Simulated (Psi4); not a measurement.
norbornadiene (C₇H₈), singlet, geometry from GFN2-xTB. Base run: R2SCAN/6-31G** in Psi4.

Psi4 was given this input:
```
memory 2 GB

molecule {
0 1
  C     1.26683248   -0.42587208    0.62680556
  C     0.89168852    0.82650885    0.83719261
  C    -0.27704302    1.10829002   -0.09587700
  C    -1.40792330    0.21291814    0.38927447
  C    -1.03277934   -1.03946279    0.17888741
  C     0.35271100   -0.99408137   -0.44905367
  C     0.18130047    0.27364395   -1.30565395
  H     2.03257531   -0.99489330    1.11860469
  H     1.27385789    1.53800964    1.54410621
  H    -0.52455777    2.15356942   -0.25703564
  H    -2.30550390    0.58295143    0.84691851
  H    -1.54678647   -1.94995151    0.42141699
  H     0.69056719   -1.90300486   -0.93849820
  H    -0.58178580    0.17473263   -2.07752916
  H     1.11291274    0.62691820   -1.74743596
}

set basis 6-31g**

energy('r2scan')
print_variables()
```

The base run was repeated with changes; each row names its change, and settings that it needs were set with it.

```csv
change,ΔE vs base (µEh),SCF cycles,grid points,basis functions,outcome
base,0.0,8,312961,145,converged
dft_radial_points = 150,98.4,8,620784,145,converged
damping_percentage = 20,1.0,22,312961,145,converged
dft_spherical_points = 110,158,8,114319,145,converged
scf_initial_accelerator = ediis,0.0,8,312961,145,converged
dft_nuclear_scheme = stratmann,-2.3,8,289441,145,converged
basis_guess = sto-3g,0.0,7,312962,145,converged
scf_type = disk_df,0.0,8,312961,145,converged
damping_percentage = 50,-,-,-,145,cut at the time limit
dft_radial_points = 35,-1094,8,149033,145,converged
dft_pruning_scheme = treutler,8.6,8,168423,145,converged
```
